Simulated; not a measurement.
Question: Sg II, configuration [Rn] 5f13.5 6d3.5 7s2 (fractional occupations, a model configuration). Calculated with a radial shooting solver on a logarithmic mesh with Libxc functionals: scalar-relativistic Kohn-Sham, r2SCAN, spin-polarised, spherical densities, finite nucleus; open shells are filled with parallel spins first (spin-orbit coupling, left out, can overturn this in heavy ions); meta-GGA in the generalised Kohn-Sham scheme; Fermi nuclear charge, rms radius 5.97 fm (estimated from 0.836 A^(1/3) + 0.57 fm). Some entries of the table are withheld. Estimate them.

| orbital | occ. | eigenvalue (eV) | <r> (bohr) |
|---|---|---|---|
| 1s down | 1 | -165883.0 | 0.01087 |
| 1s up | 1 | -165883.0 | 0.01087 |
| 2s up | 1 | -32933.53 | 0.04557 |
| 2s down | 1 | -32933.40 | 0.04557 |
| 2p up | 3 | -25668.99 | 0.04465 |
| 2p down | 3 | -25668.88 | 0.04465 |
| 3s up | 1 | -8709.943 | 0.1183 |
| 3s down | 1 | -8709.790 | 0.1183 |
| 3p up | 3 | -6749.146 | 0.1262 |
| 3p down | 3 | -6748.972 | 0.1262 |
| 3d up | 5 | -5411.214 | 0.1160 |
| 3d down | 5 | -5411.023 | 0.1160 |
| 4s up | 1 | -2421.736 | 0.2529 |
| 4s down | 1 | -2421.597 | 0.2529 |
| 4p up | 3 | -1784.127 | 0.2792 |
| 4p down | 3 | -1784.042 | 0.2792 |
| 4d up | 5 | -1271.860 | 0.2884 |
| 4d down | 5 | -1271.737 | 0.2884 |
| 4f up | 7 | -775.3099 | 0.2762 |
| 4f down | 7 | -775.1146 | 0.2762 |
| 5s up | 1 | -598.2008 | 0.5076 |
| 5s down | 1 | -597.6001 | 0.5075 |
| 5p up | 3 | -391.3140 | 0.5799 |
| 5p down | 3 | -390.6498 | 0.5800 |
| 5d up | 5 | -209.8231 | 0.6610 |
| 5d down | 5 | -209.1512 | 0.6609 |
| 6s up | 1 | -104.0371 | 1.082 |
| 6s down | 1 | -102.8308 | 1.075 |
| 6p up | 3 | -52.9595 | 1.364 |
| 6p down | 3 | -50.6683 | 1.346 |
| 5f up | 7 | -42.7284 | (1) |
| 5f down | 6.5 | -41.8141 | (2) |
| 7s up | 1 | -15.5104 | (3) |
| 6d up | 3.5 | (4) | 2.070 |
| 7s down | 1 | -13.4303 | (5) |
| 6d down | 0 | (6) | 2.147 |

Answer: 
(1) 5f up <r> (bohr): 0.8553
(2) 5f down <r> (bohr): 0.8493
(3) 7s up <r> (bohr): 2.696
(4) 6d up eigenvalue (eV): -13.6658
(5) 7s down <r> (bohr): 2.866
(6) 6d down eigenvalue (eV): -10.7475

The calculation behind this took 0.43 s (wall time) on one thread (processor not recorded).
